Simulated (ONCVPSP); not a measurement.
# uranium: excitation energies, all-electron against ONCV

- Element: U
- Generator: ONCVPSP 4.0.1
- Type: optimised norm-conserving Vanderbilt (ONCV)
- Functional: PBE
- Relativity: scalar-relativistic
- Frozen core: [Xe] 4f14 5d10
- Valence charge: 14
- Reference configuration: 5f2 6s2 6p6 6d2 7s2
- Partial waves: 6s+7s: rc 2.45 bohr, ncon 5, nbas 8, qcut 5.5 1/bohr, 2 projectors; 6p: rc 3.00 bohr, ncon 4, nbas 7, qcut 5.2 1/bohr, 1 projector; 6d: rc 3.50 bohr, ncon 3, nbas 8, qcut 4 1/bohr, 2 projectors, debl 1.3 Ha; 5f: rc 1.20 bohr, ncon 4, nbas 8, qcut 9.1 1/bohr, 2 projectors, debl 0.9 Ha
- Local potential: polynomial inside 1.05 bohr (lpopt 5, dvloc0 0 Ha)
- Core correction: none

Energies are relative to the spin-unpolarised reference configuration 5f2 6s2 6p6 6d2 7s2; without spin polarisation the order of configurations can differ from experiment.

| valence configuration | charge | ΔE all-electron (eV) | error AE − PS (meV) |
| --- | --- | --- | --- |
| 5f3 6s2 6p6 6d1 7s2 | 0 | -2.155 | -46 |
| 5f3 6s2 6p6 6d1 7s1 | +1 | 4.552 | -40 |
| 5f3 6s2 6p6 6d1 7s0 | +2 | 16.600 | -38 |
| 5f4 6s2 6p6 6d0 7s1 | +1 | 3.944 | -69 |

Levels in the configuration 5f4 6s2 6p6 6d0 7s1:

| level | all-electron (eV) | pseudo (eV) |
| --- | --- | --- |
| 5f | -6.596 | -6.692 |
| 6s | -51.225 | -51.234 |
| 6p | -27.222 | -27.114 |
| 7s | -8.702 | -8.695 |

Note: ghosts flagged at negative energy: s at -374.7 eV, p at -163.7 eV; GHOST(+) flagged for d at 16.7 eV. A true bound ghost makes a file unfit for plane-wave use.

Timing: the ONCVPSP run behind this needed 6.3 s (wall time) on one thread (processor not recorded).
